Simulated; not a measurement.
Valence configurations of No II (all share [Rn]). All-electron calculation, scalar-relativistic Kohn-Sham, PBE, spin-polarised, spherical densities, point nucleus; open shells are filled with parallel spins first (spin-orbit coupling, left out, can overturn this in heavy ions). Program: a radial shooting solver on a logarithmic mesh with Libxc functionals. Energies are relative to 5f14 7s1; eigenvalues in eV for spin up.

| valence | E (eV) | moment (Bohr magnetons) | e(5f) | e(6d) | e(7p) | e(7s) |
|---|---|---|---|---|---|---|
| 5f14 7s1 | 0.000 | 1 | -12.805 | - | - | -10.130 |
| 5f13.5 7s1.5 | 2.198 | 1 | -16.026 | - | - | -10.758 |
| 5f14 7s0.5 7p0.5 | 2.373 | 1 | -13.771 | - | -5.892 | -10.668 |
| 5f13.5 6d0.5 7s1 | 3.640 | 2 | -15.485 | -7.133 | - | -10.793 |
| 5f14 6d1 | 3.878 | 1 | -12.077 | -5.854 | - | - |
| 5f14 7p1 | 4.755 | 1 | -14.713 | - | -6.405 | - |
| 5f13.5 6d1 7s0.5 | 5.474 | 2 | -15.006 | -6.857 | - | -10.547 |
| 5f13.5 6d1.5 | 7.323 | 2 | -14.565 | -6.606 | - | - |
| 5f13 6d1 7s1 | 8.015 | 3 | -18.121 | -7.937 | - | -11.352 |
| 5f12 6d2 7s1 | 18.991 | 5 | -23.348 | -9.411 | - | -12.261 |

NIST lists [Rn] 5f14 7s1 as the ground configuration; this level of theory agrees among the configurations tried. The energies are those of spherical high-spin densities, not of single terms.

Run times: 10 timed runs behind this took 0.26 to 0.27 s of wall time each (median 0.27 s), on one thread (processor not recorded).
